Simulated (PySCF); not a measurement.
Order these species by their calculated properties.

Species are written as SMILES; each is one conformer at its optimised geometry, gas phase, non-relativistic unless stated; the electronic structure was computed with PySCF and density fitting.

Dipoles, sizes and rotational constants follow the conformer. The torsions of the flexible species, by atom-mapped SMILES:
- `[CH3:1][S:2][SiH2:3][Si:4]([CH3:5])([SiH3:6])[SiH3:7]`: C1–S2–Si3–Si4 -179°, S2–Si3–Si4–C5 178°
- `[CH3:1][P:2]([CH3:3])[c:4]1[cH:5][cH:6][cH:7][cH:8][cH:9]1`: C1–P2–C4–C5 -63°
- `[CH3:1][S:2][CH2:3][C:4]([F:5])([F:6])[F:7]`: C1–S2–C3–C4 -81°, S2–C3–C4–F5 -176°
- `[CH3:1][C:2](=[O:3])[CH2:4][CH2:5][C:6]([F:7])([F:8])[F:9]`: C1–C2–C4–C5 -170°, C2–C4–C5–C6 -176°, C4–C5–C6–F7 62°
- `[CH3:1][C@H:2]([C:3](=[O:4])[OH:5])[C@@H:6]([CH3:7])[Cl:8]`: C1–C2–C3–O4 -83°, C1–C2–C6–C7 179°, H–O5–C3–C2 -177°

The conformers of `C=NC[SiH2][Si@@H](O)N[SiH3]`, `C#CCP1CCC=C1C`, `CC(=O)C[PH+]1CCOCC1`, `N[Si@]1(O[SiH3])CC[SiH2]N1` and `C=C[Si@@H](N)N([SiH3])[SiH2]O` aren't listed.

Question: Rank by smallest rotational constant, highest first (GFN2-xTB).
A. `CP(C)c1ccccc1`
B. `C[C@H](C(=O)O)[C@@H](C)Cl`
C. `CSCC(F)(F)F`
D. `CC(=O)CCC(F)(F)F`
E. `C[Si]([SiH3])([SiH3])[SiH2]SC`

Answer: C (1.277 GHz), B (0.903 GHz), A (0.777 GHz), D (0.704 GHz), E (0.515 GHz).

By how much do the two ends of that ranking differ?

By 0.762 GHz, between `CSCC(F)(F)F` and `CS[SiH2][Si](C)([SiH3])[SiH3]`.

Question: Rank by HOMO–LUMO gap, highest first (PBE0/pcSseg-1 at GFN2-xTB geometries).
A. `C=NC[SiH2][Si@@H](O)N[SiH3]`
B. `C#CCP1CCC=C1C`
C. `CC(=O)C[PH+]1CCOCC1`
D. `CS[SiH2][Si](C)([SiH3])[SiH3]`
E. `N[Si@]1(O[SiH3])CC[SiH2]N1`
F. `C(O)(=O)[C@H]([C@H](Cl)C)C`
G. `CSCC(F)(F)F`

Answer: F (8.18 eV), G (7.64 eV), E (7.28 eV), C (7.10 eV), A (6.68 eV), B (6.53 eV), D (5.62 eV).

By how much do the two ends of that ranking differ?

By 2.56 eV, between `C[C@H](C(=O)O)[C@@H](C)Cl` and `CS[SiH2][Si](C)([SiH3])[SiH3]`.

Question: Rank by HOMO energy, lowest first (PBE0/pcSseg-1 at GFN2-xTB geometries).
A. `C#CCP1CCC=C1C`
B. `N(C[SiH2][Si@H](N[SiH3])O)=C`
C. `CSCC(F)(F)F`
D. `CP(C)c1ccccc1`
E. `CC(=O)CCC(F)(F)F`
F. `CC(=O)C[PH+]1CCOCC1`
G. `CS[SiH2][Si](C)([SiH3])[SiH3]`
H. `C=C[Si@@H](N)N([SiH3])[SiH2]O`

Answer: F (-12.07 eV), E (-7.69 eV), H (-7.44 eV), B (-7.10 eV), C (-6.95 eV), G (-6.68 eV), A (-6.49 eV), D (-6.31 eV).

Give the two extremes of that set in hartree.

`CC(=O)C[PH+]1CCOCC1`: -0.443 Eh; `CP(C)c1ccccc1`: -0.232 Eh.

Question: Rank by dipole moment, lowest first (PBE0/pcSseg-1 at GFN2-xTB geometries).
A. `FC(F)(F)CCC(C)=O`
B. `CS[SiH2][Si](C)([SiH3])[SiH3]`
C. `CSCC(F)(F)F`
D. `c1ccc(cc1)P(C)C`
E. `C[C@H](C(=O)O)[C@@H](C)Cl`

Answer: D (1.26 D), B (1.84 D), E (2.01 D), C (2.28 D), A (2.82 D).

Cost: 10 timed runs behind this (PBE0/pcSseg-1 NMR shielding; inputs of 12 to 24 atoms) took 16 s to 2.9 min of wall time each (median 65 s), on one thread of Arm Neoverse N1 or Arm Neoverse V1 (where recorded). Some hosts were shared with other jobs.
